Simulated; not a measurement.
Question: All-electron atom: Hs3+ in [Rn] 5f14 6d3 7s2 (not the ground configuration). Calculated with a radial shooting solver on a logarithmic mesh with Libxc functionals: Dirac Kohn-Sham, PBE, spin-unpolarised, spherical densities, finite nucleus; open shells are shared between the two j in proportion to 2j + 1; Fermi nuclear charge, rms radius 5.97 fm (estimated from 0.836 A^(1/3) + 0.57 fm). Some entries of the table are withheld. Estimate them.

| orbital | occ. | eigenvalue (eV) | r(max) (bohr) |
|---|---|---|---|
| 1s1/2 | 2 | -173507.3 | 0.005810 |
| 2s1/2 | 2 | -34656.58 | 0.03715 |
| 2p1/2 | 2 | -33707.79 | 0.02481 |
| 2p3/2 | 4 | -24875.87 | 0.03611 |
| 3s1/2 | 2 | -9207.438 | (1) |
| 3p1/2 | 2 | -8748.717 | 0.09709 |
| 3p3/2 | 4 | -6631.508 | 0.1191 |
| 3d3/2 | 4 | -5911.702 | 0.09031 |
| 3d5/2 | 6 | -5533.416 | 0.09579 |
| 4s1/2 | 2 | -2592.873 | 0.2356 |
| 4p1/2 | 2 | -2371.420 | 0.2300 |
| 4p3/2 | 4 | -1777.349 | 0.2706 |
| 4d3/2 | 4 | -1431.286 | 0.2566 |
| 4d5/2 | 6 | -1331.668 | 0.2673 |
| 4f5/2 | 6 | -876.4544 | 0.2199 |
| 4f7/2 | 8 | -847.6147 | 0.2244 |
| 5s1/2 | 2 | (2) | 0.4721 |
| 5p1/2 | 2 | -570.9018 | 0.4779 |
| 5p3/2 | 4 | -406.3434 | 0.5557 |
| 5d3/2 | 4 | -265.3620 | 0.5785 |
| 5d5/2 | 6 | -241.6097 | 0.6013 |
| 6s1/2 | 2 | -137.8009 | 0.9554 |
| 6p1/2 | 2 | (3) | 1.012 |
| 5f5/2 | 6 | -79.0249 | 0.6643 |
| 5f7/2 | 8 | -74.5159 | 0.6779 |
| 6p3/2 | 4 | (4) | 1.209 |
| 6d3/2 | 1.2 | -37.0422 | 1.478 |
| 6d5/2 | 1.8 | -34.4421 | 1.557 |
| 7s1/2 | 2 | -34.3510 | 2.157 |

Answer: 
(1) 3s1/2 r(max) (bohr): 0.1064
(2) 5s1/2 eigenvalue (eV): -667.5284
(3) 6p1/2 eigenvalue (eV): -105.1191
(4) 6p3/2 eigenvalue (eV): -73.8855

The calculation behind this took 0.27 s of wall time on one thread (processor not recorded).
